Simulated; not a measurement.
Trial structure: C4H5Si (intended: SMILES [C]1=C[SiH2]C=C1), positions of Si3 and C5 exchanged.

```xyz
10

C     -0.9397     1.1660    -0.3632
C      0.3369     1.4166    -0.2489
Si    -1.4564    -0.1618    -0.1583
C     -0.5275    -1.0813     0.1540
C      1.1791    -0.2692     0.2106
H      0.8320     2.3596    -0.3779
H      1.7810    -0.2259     1.5416
H      2.0923    -0.7242    -0.8358
H     -0.7846    -2.1142     0.3336
H     -2.5133    -0.3655    -0.2557
```
Charge 0, spin multiplicity 2.

**Question.** Describe the outcome of relaxing it with B3LYP (VWN5)/def2-TZVP, unrestricted.

**Answer.** After 10 energy evaluations the energy has fallen by 344.3 kcal/mol and it settles as the isomer that the exchange made: no atom migrates, and the bonds around C5, which start at silicon's bond lengths, contract. Against the start: Newly counted as bonds: C2–C5 (1.94 → 1.52 Å), C4–C5 (1.89 → 1.51 Å), C5–H7 (1.46 → 1.10 Å), C5–H8 (1.46 → 1.10 Å). The end point (Cs): minimum.

Final geometry:
```xyz
10

C     -0.7817     1.4178    -0.3960
C      0.5184     1.2560    -0.1915
Si    -1.6488    -0.1766    -0.1804
C     -0.2523    -1.1060     0.1955
C      0.9355    -0.1682     0.1579
H      1.2771     2.0305    -0.2519
H      1.4584    -0.1497     1.1245
H      1.6822    -0.5014    -0.5767
H     -0.1037    -2.1486     0.4307
H     -3.0853    -0.4538    -0.3121
```

Another start of this set ends 25.2 kcal/mol lower at this level (the intended structure, SMILES [C]1=C[SiH2]C=C1; Cs). At the end point <S²> = 0.76. Bonds are judged by distance (1.2 times the sum of covalent radii, 1.32 for bridging hydrogen, 1.5 where pieces are held stiffly; atoms across a flat four-ring of two O, N, S or halogen bridges, and doubly bridged s-block atoms, are not joined).
